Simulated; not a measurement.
`C[Se]B(Cl)Cl` + H₂ → `C[Se]BCl` + HCl at 298.15 K and 1 bar (hydrogenolysis of a B–Cl bond).

Computed with an electronic-structure code on PBE0-D4/def2-TZVP structures; ΔE is electronic, products minus reactants. CBS: MP2 limit from def2 TZ/QZ plus the TZ coupled-cluster correction, frozen cores. This one scheme is used for every species. For Se outer-core shells are correlated without core-valence functions, which leaves a few kJ/mol of doubt a bond. Scalar relativity is left out up to krypton. One conformer a species, not always the lowest.

```
       species  CCSD(T)/CBS energy (Eh)  H − E (kJ/mol)  S (J/(mol·K))
`C[Se]B(Cl)Cl`              -3385.02344           138.3          363.0
            H₂                 -1.17544            35.1          130.4
    `C[Se]BCl`              -2925.79549           154.5          337.2
           HCl               -460.38127            26.6          186.8
```

H − E and S are ideal-gas, rigid-rotor, harmonic terms from PBE0-D4/def2-TZVP, for one conformer and one mirror image of each species. For small species the MP2-based limit differs from directly extrapolated CCSD(T) by up to some mEh (0.8 for H₂); such offsets cancel only in part. 1 Eh = 2625.50 kJ/mol, R = 8.31446 J/(mol·K).

Q: By hand: ΔE, ΔH, ΔS and ΔG.

A: ΔE = (-2925.79549) + (-460.38127) − (-3385.02344) − (-1.17544) = 0.02212 Eh = 58.1 kJ/mol. Δ(H − E) = 154.5 + 26.6 − 138.3 − 35.1 = 7.7, so ΔH = 65.8 kJ/mol. ΔS = 337.2 + 186.8 − 363.0 − 130.4 = 30.6 J/(mol·K). ΔG = 65.8 − 298.15 × (30.6)/1000 = 56.7 kJ/mol.

Q: By hand: the equilibrium constant, and the temperature at which ΔG would vanish if ΔH and ΔS stayed fixed.

A: log₁₀ K = −ΔG/(RT ln 10) = -9.9. ΔG = 0 at ΔH/ΔS = 2150 K.

ΔH outweighs TΔS. A doubt of 5 kJ/mol in ΔE shifts log₁₀ K by 0.9 here. Other conformers and mirror images would add mixing entropy, several J/(mol·K) or more a flexible species. These are equilibria of isolated gas molecules and say nothing of rates. Largest T1 diagnostic: 0.012 (customary marks: 0.02 for closed shells, 0.045 for open ones).

Wall times of runs on species here (2 to 8 atoms): PBE0-D4/def2-TZVP relaxation (4 runs), 0.15 to 76 s each; PBE0-D4/def2-TZVP vibrational analysis (4 runs), 0.15 s to 2.1 min each. They ran on 2 to 4 threads of Arm Neoverse V1 or Arm Neoverse V2 (where recorded). Some hosts were shared with other jobs. The program was a development build.
